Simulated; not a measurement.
All-electron atom: Bk30+ in [Kr] 4d10 4f14 5s2 5p5. Method: scalar-relativistic Kohn-Sham, BLYP, spin-polarised, spherical densities, finite nucleus; open shells are filled with parallel spins first (spin-orbit coupling, left out, can overturn this in heavy ions); Fermi nuclear charge, rms radius 5.82 fm (estimated from 0.836 A^(1/3) + 0.57 fm); computed with a radial shooting solver on a logarithmic mesh with Libxc functionals.

Radial electron density D(r) = 4 pi r^2 rho(r):

r (bohr),D(r) (e/bohr),spin D(r)
0.0005172,12.53,-0.0000401
0.0005878,14.86,-0.0000451
0.0006734,17.76,-0.0000497
0.0007654,20.95,-0.0000528
0.0008769,24.88,-0.0000532
0.0009966,29.16,-0.0000487
0.001142,34.38,-0.0000352
0.001298,39.99,-0.00000925
0.001487,46.71,0.0000409
0.00169,53.80,0.000121
0.001936,62.12,0.000260
0.0022,70.65,0.000469
0.002521,80.35,0.000814
0.002865,89.93,0.00131
0.003256,99.72,0.00206
0.003731,110.0,0.00325
0.00424,119.2,0.00490
0.004858,128.0,0.00748
0.005521,134.8,0.0110
0.006326,139.9,0.0163
0.00719,142.4,0.0234
0.008237,142.4,0.0337
0.009362,140.0,0.0468
0.01073,135.5,0.0651
0.01219,130.6,0.0870
0.01397,126.1,0.115
0.01587,124.4,0.146
0.01804,126.6,0.179
0.02067,134.5,0.212
0.02349,146.8,0.236
0.02691,163.2,0.245
0.03059,178.5,0.233
0.03505,190.2,0.191
0.03983,193.2,0.130
0.04563,186.7,0.0563
0.05186,173.7,0.00567
0.05942,159.1,0.00638
0.06753,151.7,0.0805
0.07676,155.1,0.218
0.08794,168.7,0.377
0.09995,182.7,0.456
0.1145,186.9,0.389
0.1301,174.8,0.201
0.1491,149.3,0.0113
0.1695,126.4,0.0231
0.1942,116.4,0.319
0.2207,122.1,0.710
0.2528,132.6,0.898
0.2873,132.5,0.662
0.3292,115.2,0.174
0.3741,88.57,-0.00991
0.4252,62.62,0.437
0.4872,42.95,1.44
0.5537,31.38,2.28
0.6344,22.19,2.46
0.721,14.25,1.93
0.826,7.185,1.09
0.9388,2.928,0.475
1.076,0.8288,0.141
1.222,0.1834,0.0319
1.401,0.02530,0.00448
1.592,0.002565,0.000458
1.824,0.0001333,0.0000239

D(r) has 4 maxima, at r = 0.00766, 0.0389, 0.111, 0.270 bohr, and minima at 0.0159, 0.0692, 0.196 bohr, inside which lie 1.83, 10.73, 30.37 electrons.

The run behind this took 0.28 s on one thread (processor not recorded).
